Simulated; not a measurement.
Spin polarisation of the 6p4 shell in the radon ion Rn2+. Start: [Hg] 6p(up 2, down 2); electrons of 6p are moved from spin down to spin up, other shells keep equal spins. Calculated with a radial shooting solver on a logarithmic mesh with Libxc functionals: scalar-relativistic Kohn-Sham, PBEsol, spin-polarised, spherical densities, point nucleus.

moment (Bohr magnetons) = 0: E - E(0) (eV) 0.000; e(6p up) (eV) -25.012; e(6p down) (eV) -25.012; 6s down minus up (eV) 0.000; 5d down minus up (eV) 0.000; 5p down minus up (eV) 0.000
moment (Bohr magnetons) = 0.5: E - E(0) (eV) -0.046; e(6p up) (eV) -25.190; e(6p down) (eV) -24.820; 6s down minus up (eV) 0.321; 5d down minus up (eV) 0.072; 5p down minus up (eV) 0.035
moment (Bohr magnetons) = 1: E - E(0) (eV) -0.185; e(6p up) (eV) -25.356; e(6p down) (eV) -24.614; 6s down minus up (eV) 0.645; 5d down minus up (eV) 0.144; 5p down minus up (eV) 0.071
moment (Bohr magnetons) = 1.5: E - E(0) (eV) -0.418; e(6p up) (eV) -25.510; e(6p down) (eV) -24.390; 6s down minus up (eV) 0.971; 5d down minus up (eV) 0.216; 5p down minus up (eV) 0.106
moment (Bohr magnetons) = 2: E - E(0) (eV) -0.745; e(6p up) (eV) -25.653; e(6p down) (eV) -24.149; 6s down minus up (eV) 1.303; 5d down minus up (eV) 0.289; 5p down minus up (eV) 0.141

At moment 2 the spin-polarisation energy is -0.745 eV and the 6p exchange splitting 1.504 eV, that is 0.752 eV per Bohr magneton; E = -I m^2/4 would give I = 0.745 eV.

Timing: 5 timed runs behind this took 0.34 to 0.36 s of wall time each (median 0.35 s), on one thread (processor not recorded).
